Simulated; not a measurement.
`C=CC[SiH2]F` → `C=CCF` + `[SiH2]` at 500 K and 1 bar (silylene formation by 1,1-elimination).

Isolated molecules relaxed with PBE0-D4/def2-TZVP; ΔE leaves out vibrations. CBS: MP2 limit from def2 TZ/QZ plus the TZ coupled-cluster correction, frozen cores. This one scheme is used for every species. One conformer a species, not always the lowest.

```
      species  CCSD(T)/CBS energy (Eh)  H − E (kJ/mol)  S (J/(mol·K))
`C=CC[SiH2]F`               -507.28845           283.9          408.4
      `C=CCF`               -216.92453           223.6          327.3
     `[SiH2]`               -290.19011            48.0          226.5
```

H − E and S are ideal-gas, rigid-rotor, harmonic terms from PBE0-D4/def2-TZVP, for one conformer and one mirror image of each species. 1 Eh = 2625.50 kJ/mol, R = 8.31446 J/(mol·K).

Question: By hand: ΔE, ΔH, ΔS and ΔG.

Answer: ΔE = (-216.92453) + (-290.19011) − (-507.28845) = 0.17381 Eh = 456.3 kJ/mol. Δ(H − E) = 223.6 + 48.0 − 283.9 = -12.3, so ΔH = 444.0 kJ/mol. ΔS = 327.3 + 226.5 − 408.4 = 145.4 J/(mol·K). ΔG = 444.0 − 500 × (145.4)/1000 = 371.3 kJ/mol.

Question: By hand: the equilibrium constant, and the temperature at which ΔG would vanish if ΔH and ΔS stayed fixed.

Answer: log₁₀ K = −ΔG/(RT ln 10) = -38.8. ΔG = 0 at ΔH/ΔS = 3054 K, far beyond where these terms or the molecules hold.

The number of gas molecules changes by +1, which sets the sign of ΔS. A doubt of 5 kJ/mol in ΔE shifts log₁₀ K by 0.5 here. Other conformers and mirror images would add mixing entropy, several J/(mol·K) or more a flexible species. These are equilibria of isolated gas molecules and say nothing of rates. Largest T1 diagnostic: 0.014 (customary marks: 0.02 for closed shells, 0.045 for open ones).

Wall-clock times of runs on species here (3 to 12 atoms): PBE0-D4/def2-TZVP relaxation (3 runs), 1.3 to 18 s each on 2 threads, plus one NVIDIA H100 GPU for one of the runs; PBE0-D4/def2-TZVP vibrational analysis (3 runs), 0.9 to 89 s each on 2 threads, plus one NVIDIA H100 GPU for one of the runs. The processor was AMD EPYC 7R13 (where recorded). Some hosts and some GPUs were shared, so the times are rough. The program was a development build.
